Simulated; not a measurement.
Bi+, 82 electrons, occupied as [Hg] 6p2.

All-electron calculation, Dirac Kohn-Sham, LDA (Slater exchange, Perdew-Wang correlation), spin-unpolarised, spherical densities, point nucleus; open shells fill j = l - 1/2 first. Program: a radial shooting solver on a logarithmic mesh with Libxc functionals.

Energy parts (eV):
total: -586942.44
kinetic: 686456.62
electron-nucleus: -1488072.08
Hartree: 225198.46
exchange-correlation: -10525.45

Orbitals (lengths in bohr, moments of r in powers of bohr; <r^-3> diverges for s and p1/2; r(max) is where P^2 peaks):
| orbital | occ. | eigenvalue (eV) | <r^4> | <r^-3> | r(max) | small-component weight |
|---|---|---|---|---|---|---|
| 1s1/2 | 2 | -90459.11 | 3.332e-07 | - | 0.009658 | 1.01e-01 |
| 2s1/2 | 2 | -16245.50 | 0.00004751 | - | 0.05643 | 2.32e-02 |
| 2p1/2 | 2 | -15611.33 | 0.00002792 | - | 0.04119 | 2.33e-02 |
| 2p3/2 | 4 | -13293.58 | 0.00004568 | 24400 | 0.04903 | 2.05e-02 |
| 3s1/2 | 2 | -3925.898 | 0.001713 | - | 0.1588 | 7.83e-03 |
| 3p1/2 | 2 | -3639.098 | 0.001480 | - | 0.1478 | 7.78e-03 |
| 3p3/2 | 4 | -3120.242 | 0.002125 | 5787 | 0.1637 | 6.94e-03 |
| 3d3/2 | 4 | -2649.409 | 0.001387 | 1018 | 0.1269 | 6.83e-03 |
| 3d5/2 | 6 | -2539.350 | 0.001544 | 826.5 | 0.1312 | 6.61e-03 |
| 4s1/2 | 2 | -905.6887 | 0.03726 | - | 0.3564 | 2.72e-03 |
| 4p1/2 | 2 | -781.0782 | 0.03912 | - | 0.3537 | 2.62e-03 |
| 4p3/2 | 4 | -652.9510 | 0.05528 | 1435 | 0.3858 | 2.29e-03 |
| 4d3/2 | 4 | -450.0772 | 0.06303 | 230.0 | 0.3764 | 2.09e-03 |
| 4d5/2 | 6 | -426.1666 | 0.06979 | 182.2 | 0.3861 | 2.01e-03 |
| 5s1/2 | 2 | -164.6223 | 0.8589 | - | 0.7708 | 7.51e-04 |
| 4f5/2 | 6 | -162.5730 | 0.1014 | 40.67 | 0.3394 | 1.65e-03 |
| 4f7/2 | 8 | -157.0783 | 0.1072 | 38.48 | 0.3438 | 1.62e-03 |
| 5p1/2 | 2 | -121.2688 | 1.147 | - | 0.8059 | 6.63e-04 |
| 5p3/2 | 4 | -96.3659 | 1.708 | 274.8 | 0.8827 | 5.57e-04 |
| 5d3/2 | 4 | -36.0404 | 4.843 | 29.85 | 1.017 | 3.65e-04 |
| 5d5/2 | 6 | -33.0216 | 5.649 | 22.96 | 1.048 | 3.41e-04 |
| 6s1/2 | 2 | -21.6534 | 39.97 | - | 1.861 | 1.21e-04 |
| 6p1/2 | 2 | -12.8428 | 91.91 | - | 2.182 | 7.93e-05 |
| 6p3/2 | 0 | -10.5610 | 146.9 | 24.28 | 2.463 | 6.18e-05 |

The highest occupied level is 6p1/2 at -12.843 eV. Summed over all electrons, <r^2> = 58.18 bohr^2, which gives a Langevin (diamagnetic) susceptibility term of -46.1 x 10^-6 cm^3/mol. The density falls to 0.001 e/bohr^3 at r = 4.20 bohr.

The calculation behind this took 0.22 s (wall time) on one thread (processor not recorded).
